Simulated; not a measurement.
One change: `C=N[SiH](N)[SiH3]` becomes `C=N[SiH2]N`.

PBE0-D4/def2-TZVP geometries, multiplicity 1. Each molecule was computed in one conformer, which needn't be the lowest.

| property | `C=N[SiH](N)[SiH3]` |
| --- | --- |
| HOMO energy (ωB97M-V/def2-TZVPP) / eV | -9.35 |
| LUMO energy (PBE/def2-TZVPP) / eV | -2.03 |
| HOMO–LUMO gap (PBE/def2-TZVPP) / eV | 3.59 |
| HOMO energy (PBE0/def2-TZVPP) / eV | -7.00 |
| HOMO energy (PBE/def2-TZVPP) / eV | -5.61 |
| HOMO energy (B3LYP/def2-TZVPP) / eV | -6.80 |

Give the same properties after the change, and the shifts. (An estimate is asked.)

The calculation gave: 
| property | `C=N[SiH2]N` | shift |
| --- | --- | --- |
| HOMO energy (ωB97M-V/def2-TZVPP) / eV | -9.29 | 0.06 |
| LUMO energy (PBE/def2-TZVPP) / eV | -1.92 | 0.11 |
| HOMO–LUMO gap (PBE/def2-TZVPP) / eV | 3.64 | 0.05 |
| HOMO energy (PBE0/def2-TZVPP) / eV | -6.95 | 0.05 |
| HOMO energy (PBE/def2-TZVPP) / eV | -5.56 | 0.05 |
| HOMO energy (B3LYP/def2-TZVPP) / eV | -6.75 | 0.05 |

With PBE0 the HOMO rises by 0.05 eV and the LUMO rises by 0.15 eV, so the gap widens by about 0.10 eV. PBE moves the HOMO by 0.05 eV and ωB97M-V by 0.06 eV.

B3LYP here is the variant with VWN-RPA as its local correlation; programs differ in this.

Positive LUMOs are unbound, so they and the gaps depend on the basis.

Wall times of runs on species here (10 to 13 atoms): PBE0-D4/def2-TZVPP single point (2 runs), 2.3 to 4.2 s each on 2 to 4 threads; PBE0-D4/def2-TZVP vibrational analysis, 2.3 min on 2 threads. They ran on Arm Neoverse V1 or Intel Xeon Platinum 8488C. The hosts were shared with other jobs. The program was a development build.
